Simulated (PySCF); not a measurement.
Input for PySCF:
```python
from pyscf import gto, scf, cc

mol = gto.M(
    atom='''
N    -0.001514    0.003605    0.129454
H     0.006848    0.817050   -0.476178
H     0.003748   -0.842286   -0.430003
''',
    basis='3-21g',
    charge=0,
    spin=1,
    verbose=4,
)

mf = scf.UHF(mol)
mf.kernel()

mycc = cc.CCSD(mf)
mycc.level_shift = 0.2
mycc.kernel()
et = mycc.ccsd_t()
print('E(CCSD(T)) = %.10f' % (mycc.e_tot + et))
mf.analyze()
```

Question: Give the MP2 correlation energy at the level CCSD(T)/3-21G run with PySCF.

Answer: -0.0840 Eh

Question: Predict the SCF-reference HOMO energy from CCSD(T)/3-21G.

Answer: -11.41 eV

Question: What coupled-cluster correlation energy (without the perturbative part) does CCSD(T)/3-21G give?

Answer: -0.0974 Eh

Question: What is the computed SCF-reference dipole moment (CCSD(T)/3-21G)?

Answer: 2.23 D

These values belong to the state on which the SCF converged, which isn't shown to be the lowest.
